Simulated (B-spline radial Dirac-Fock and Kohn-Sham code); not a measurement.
The Np atom: differential elastic cross section for electrons at 2 keV

Calculated with a B-spline atomic structure program, using relativistic (Dirac) partial waves in the static field of the Dirac-Fock atom with Furness-McCarthy exchange, without polarisation or absorption potentials.

Input file task.json (cfg lists n, l and occupation; rrms is the nuclear radius in fm):

```json
{"items": [{
  "Z": 93,
  "q": 0,
  "cfg": [[1, 0, 2], [2, 0, 2], [2, 1, 6], [3, 0, 2], [3, 1, 6], [3, 2, 10], [4, 0, 2], [4, 1, 6], [4, 2, 10], [4, 3, 14], [5, 0, 2], [5, 1, 6], [5, 2, 10], [5, 3, 4], [6, 0, 2], [6, 1, 6], [6, 2, 1], [7, 0, 2]],
  "A": 237,
  "rrms": 5.7436,
  "do": "elastic",
  "energies": [[2000, 0]],
  "theta": [0, 1, 2, 3, 5, 7, 10, 15, 20, 25, 30, 40, 50, 60, 70, 80, 90, 100, 110, 120, 130, 140, 150, 160, 170, 180]
}]}
```

Run with: `python xray2_run.py task.json out`

```
θ (°)  dσ/dΩ (Å²/sr)  Sherman function
    0            141             0.000
    1            126             0.000
    2           93.4             0.000
    3           61.4             0.000
    5           24.5             0.000
    7           10.9            -0.001
   10           4.01            -0.001
   15           1.22             0.004
   20          0.562             0.013
   25          0.309             0.016
   30          0.189             0.005
   40         0.0831            -0.060
   50         0.0479            -0.059
   60         0.0358             0.078
   70         0.0261             0.194
   80         0.0137             0.167
   90        0.00681            -0.310
  100         0.0137            -0.284
  110         0.0275            -0.067
  120         0.0296             0.052
  130         0.0132             0.198
  140       0.000386            -0.600
  150         0.0261            -0.193
  160         0.0997            -0.078
  170          0.184            -0.032
  180          0.222             0.000
```

The total elastic cross section is 3.02 Å², the first transport cross section 0.414 Å² and the second, weighted with (3/2) sin²θ, 0.407 Å². The mean deflection is ⟨1 − cos θ⟩ = 0.137, and 5.8 % of the collisions scatter beyond 90°.

On this grid of angles the cross section has minima near 90°, 140°.
